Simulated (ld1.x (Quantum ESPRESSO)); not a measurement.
Scattering properties, RRKJ potential for Co (Z = 27)

Co (Z = 27), norm-conserving RRKJ (Kleinman–Bylander form), made with ld1.x (Quantum ESPRESSO) 7.5 (PBE, scalar-relativistic). Core [Ne], reference 3s2 3p6 3d7 4s2 4p0. Waves: 3s (bound): rc 0.90 bohr; 3p (bound): rc 0.85 bohr; 3d (bound): rc 1.10 bohr; 4f channel at -0.15 Ry: rc 0.85 bohr. Local part: the f channel. Core correction: a·sin(br)/r model core, default radius (core density twice the valence density). rho0 = 0.001.

Occupied shells without a wave of their own: 4s. They enter only through the test configuration that unscreens the potential, and ld1.x also counts them in the model core charge.

The phase is arctan(r·u′/u) with u = r·R(r), unwrapped; energies in Ry, scanned from -10 to 5 Ry. A pole is an energy at which the radial function vanishes at the test radius. The pseudo phase is shifted by a multiple of π to meet the all-electron one at the reference energy, and phase errors are pseudo minus all-electron; the curves can meet again beyond the range given. Levels narrower than the energy grid can be missing from the lists of poles.

Question: For each channel, where are the poles, and over which energies does the pseudopotential scatter like the atom?

Answer:

```csv
channel,radius (bohr),reference energy (Ry),"poles, all-electron","poles, pseudo",unbroken range about the reference energy with phases within 0.05 rad,phase error 1 Ry above the reference energy (rad)
s,1.20,-7.53,-5.36,-5.37,below 4.0,-0.000
p,1.20,-4.82,-2.35,-2.35,the whole range,-0.000
d,1.20,-0.60,2.13,2.20,the whole range,+0.002
f,1.20,-0.15,none,none,the whole range,+0.000
```

ld1.x takes every shell without a wave as core, so the model core holds the 4s electrons as well and exchange and correlation see them twice. This cancels in the reference configuration, but the file is broken for other ones, and its errors say nothing about a proper core correction.

Phases in the f channel:

```json
{"E (Ry)": "-10.00", "all-electron": "1.357", "pseudo": "1.357"}
{"E (Ry)": "-9.76", "all-electron": "1.355", "pseudo": "1.355"}
{"E (Ry)": "-9.52", "all-electron": "1.354", "pseudo": "1.354"}
{"E (Ry)": "-9.28", "all-electron": "1.352", "pseudo": "1.352"}
{"E (Ry)": "-9.04", "all-electron": "1.350", "pseudo": "1.350"}
{"E (Ry)": "-8.80", "all-electron": "1.348", "pseudo": "1.348"}
{"E (Ry)": "-8.56", "all-electron": "1.346", "pseudo": "1.346"}
{"E (Ry)": "-8.32", "all-electron": "1.345", "pseudo": "1.345"}
{"E (Ry)": "-8.08", "all-electron": "1.343", "pseudo": "1.343"}
{"E (Ry)": "-7.84", "all-electron": "1.341", "pseudo": "1.341"}
{"E (Ry)": "-7.60", "all-electron": "1.339", "pseudo": "1.339"}
{"E (Ry)": "-7.36", "all-electron": "1.336", "pseudo": "1.336"}
{"E (Ry)": "-7.12", "all-electron": "1.334", "pseudo": "1.334"}
{"E (Ry)": "-6.88", "all-electron": "1.332", "pseudo": "1.332"}
{"E (Ry)": "-6.64", "all-electron": "1.330", "pseudo": "1.330"}
{"E (Ry)": "-6.40", "all-electron": "1.327", "pseudo": "1.327"}
{"E (Ry)": "-6.16", "all-electron": "1.325", "pseudo": "1.325"}
{"E (Ry)": "-5.92", "all-electron": "1.323", "pseudo": "1.323"}
{"E (Ry)": "-5.68", "all-electron": "1.320", "pseudo": "1.320"}
{"E (Ry)": "-5.44", "all-electron": "1.317", "pseudo": "1.317"}
{"E (Ry)": "-5.20", "all-electron": "1.315", "pseudo": "1.315"}
{"E (Ry)": "-4.96", "all-electron": "1.312", "pseudo": "1.312"}
{"E (Ry)": "-4.72", "all-electron": "1.309", "pseudo": "1.309"}
{"E (Ry)": "-4.48", "all-electron": "1.306", "pseudo": "1.306"}
{"E (Ry)": "-4.24", "all-electron": "1.303", "pseudo": "1.303"}
{"E (Ry)": "-4.00", "all-electron": "1.300", "pseudo": "1.300"}
{"E (Ry)": "-3.76", "all-electron": "1.297", "pseudo": "1.297"}
{"E (Ry)": "-3.52", "all-electron": "1.293", "pseudo": "1.293"}
{"E (Ry)": "-3.28", "all-electron": "1.290", "pseudo": "1.290"}
{"E (Ry)": "-3.04", "all-electron": "1.286", "pseudo": "1.286"}
{"E (Ry)": "-2.80", "all-electron": "1.282", "pseudo": "1.282"}
{"E (Ry)": "-2.56", "all-electron": "1.279", "pseudo": "1.279"}
{"E (Ry)": "-2.32", "all-electron": "1.274", "pseudo": "1.274"}
{"E (Ry)": "-2.08", "all-electron": "1.270", "pseudo": "1.270"}
{"E (Ry)": "-1.84", "all-electron": "1.266", "pseudo": "1.266"}
{"E (Ry)": "-1.60", "all-electron": "1.262", "pseudo": "1.262"}
{"E (Ry)": "-1.36", "all-electron": "1.257", "pseudo": "1.257"}
{"E (Ry)": "-1.12", "all-electron": "1.252", "pseudo": "1.252"}
{"E (Ry)": "-0.88", "all-electron": "1.247", "pseudo": "1.247"}
{"E (Ry)": "-0.64", "all-electron": "1.241", "pseudo": "1.241"}
{"E (Ry)": "-0.40", "all-electron": "1.236", "pseudo": "1.236"}
{"E (Ry)": "-0.16", "all-electron": "1.230", "pseudo": "1.230"}
{"E (Ry)": "0.08", "all-electron": "1.224", "pseudo": "1.224"}
{"E (Ry)": "0.32", "all-electron": "1.217", "pseudo": "1.217"}
{"E (Ry)": "0.56", "all-electron": "1.211", "pseudo": "1.211"}
{"E (Ry)": "0.80", "all-electron": "1.204", "pseudo": "1.204"}
{"E (Ry)": "1.04", "all-electron": "1.196", "pseudo": "1.196"}
{"E (Ry)": "1.28", "all-electron": "1.188", "pseudo": "1.188"}
{"E (Ry)": "1.52", "all-electron": "1.180", "pseudo": "1.180"}
{"E (Ry)": "1.76", "all-electron": "1.171", "pseudo": "1.171"}
{"E (Ry)": "2.00", "all-electron": "1.162", "pseudo": "1.162"}
{"E (Ry)": "2.24", "all-electron": "1.152", "pseudo": "1.152"}
{"E (Ry)": "2.48", "all-electron": "1.141", "pseudo": "1.141"}
{"E (Ry)": "2.72", "all-electron": "1.130", "pseudo": "1.130"}
{"E (Ry)": "2.96", "all-electron": "1.118", "pseudo": "1.118"}
{"E (Ry)": "3.20", "all-electron": "1.105", "pseudo": "1.105"}
{"E (Ry)": "3.44", "all-electron": "1.091", "pseudo": "1.091"}
{"E (Ry)": "3.68", "all-electron": "1.076", "pseudo": "1.077"}
{"E (Ry)": "3.92", "all-electron": "1.060", "pseudo": "1.060"}
{"E (Ry)": "4.16", "all-electron": "1.043", "pseudo": "1.043"}
{"E (Ry)": "4.40", "all-electron": "1.024", "pseudo": "1.024"}
{"E (Ry)": "4.64", "all-electron": "1.004", "pseudo": "1.004"}
{"E (Ry)": "4.88", "all-electron": "0.982", "pseudo": "0.982"}
```

Time and hardware: the calculation behind this took 1.6 s on one thread (processor not recorded).
